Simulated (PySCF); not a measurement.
Precursor series Ti CH3-Br. Isolated molecules, 0 K electronic values unless said otherwise. One relaxed conformer stands for each flexible species; it need not be the lowest.

Quantity: redistribution energy (mixed species minus the weighted end members), in kcal/mol.

A: 1 of 4 CH3 replaced by Br: [Ti(CH3)3(Br)]
B: 2 of 4 CH3 replaced by Br: [Ti(CH3)2(Br)2]
C: 3 of 4 CH3 replaced by Br: [Ti(CH3)(Br)3]

Rank these by redistribution energy (mixed species minus the weighted end members) (lowest first), as M06-2X/6-31G* (LANL2DZ on Ti) // PBE-D3(BJ)/def2-SVP (PySCF) gives it.

B (-11.8 kcal/mol), C (-9.44 kcal/mol), A (-8.28 kcal/mol)
